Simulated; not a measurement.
A geometry optimisation was started from the structure below. Hf3O, start arrangement: rhombus, atoms in the order O-Hf-Hf-Hf.

```xyz
4

O      0.0000     1.4280     0.0000
Hf     2.4848     0.0000     0.0000
Hf     0.0000    -1.4280     0.0000
Hf    -2.4848     0.0000     0.0000
```
Charge 0, spin multiplicity 1.

### Question
Does this structure survive relaxation with PBE0-D3(BJ)/def2-TZVP with def2 ECPs, restricted as run, and what comes out?

### Answer
After 11 energy evaluations the energy has fallen by 559.0 kJ/mol and the atoms rearrange to a network that is planar, 6 bonds (3 Hf with 3 neighbours, 1 O with 3 neighbours). Against the start: Newly counted as bonds: Hf2–Hf4 (4.97 → 3.95 Å). The end point (C2v): probably a shallow saddle point (51i cm⁻¹; another run reaches a lower structure with the same bonds). The lowest imaginary mode moves mainly O1, Hf3, Hf2, Hf4. The symmetry of the start probably held the run here.
Pushed off the saddle, the structure relaxes by a further 0.17 kJ/mol and now the bonds are those of the previous point: planar, 6 bonds (3 Hf with 3 neighbours, 1 O with 3 neighbours) (now against before: Hf–Hf 2.64/2.77/3.95 against 2.70/3.95 Å). The end point (Cs): minimum.

Final geometry:
Bonds (Å): O1–Hf2 1.966, O1–Hf3 2.116, O1–Hf4 2.019, Hf2–Hf3 2.769, Hf2–Hf4 3.949, Hf3–Hf4 2.636; angles (°): Hf2–O1–Hf3 85.4, Hf2–O1–Hf4 164.5, Hf3–O1–Hf4 79.2, O1–Hf2–Hf3 49.6, O1–Hf2–Hf4 7.8, Hf3–Hf2–Hf4 41.8, O1–Hf3–Hf2 45.0, O1–Hf3–Hf4 48.8, Hf2–Hf3–Hf4 93.8, O1–Hf4–Hf2 7.6, O1–Hf4–Hf3 52.0, Hf2–Hf4–Hf3 44.4.

Another start of this set ends 181.2 kJ/mol lower at this level (three-dimensional, 5 bonds (1 Hf with 2 neighbours, 2 Hf with 3 neighbours, 1 O with 2 neighbours); Cs). Spin–orbit coupling is left out, which matters for heavy atoms. The multiplicity was held at 1; other spin states were not compared, and one may lie lower. Bonds are judged by distance (1.2 times the sum of covalent radii, 1.32 for bridging hydrogen, 1.5 where pieces are held stiffly; atoms across a flat four-ring of two O, N, S or halogen bridges, and doubly bridged s-block atoms, are not joined).
